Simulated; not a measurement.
Molecule: C3H9GaO3, net charge 0, singlet state. 
Geometry from a B3LYP-D3(BJ)/def2-TZVP optimisation:
SMILES: C[O][Ga]([O]C)[O]C
```xyz
16

C      0.5826     2.6990     0.2776
O     -0.4737     1.7541     0.2482
Ga    -0.2590     0.0021     0.0177
O     -1.7240    -0.9939    -0.0038
C     -1.6824    -2.4044    -0.1786
O      1.3010    -0.8481    -0.1939
C      2.5797    -0.2383    -0.1923
H      1.3188     2.4783     1.0575
H      1.1072     2.7617    -0.6816
H      0.1482     3.6781     0.4902
H     -0.6656    -2.7935    -0.2817
H     -2.1518    -2.8869     0.6831
H     -2.2481    -2.6732    -1.0750
H      2.8219     0.2076     0.7781
H      2.6718     0.5382    -0.9587
H      3.3222    -1.0111    -0.4038
```

Basis-set convergence of Hartree-Fock and CCSD correlation energies (hartree) with the program. Correlated levels leave the core frozen unless marked. No spin-orbit coupling. Frozen are the shells of the preceding noble gas and the d and f shells that filled before the atom's block. No relativistic terms.

| basis | functions | E(HF) | E(corr, CCSD) |
|---|---|---|---|
| cc-pVDZ | 156 | -2266.70364 | -1.10969 |
| cc-pVTZ | 349 | -2266.89294 | -1.36022 |
| cc-pVQZ | 668 | -2266.92387 | -1.44173 |

Extrapolating the two largest sets (X = 3 and 4) as X^-3: E(corr) = (64·(-1.44173) - 27·(-1.36022))/37 = -1.5012 Eh, an estimate of the basis-set limit. The largest set recovers 96.0 % of it, the smallest 73.9 %.
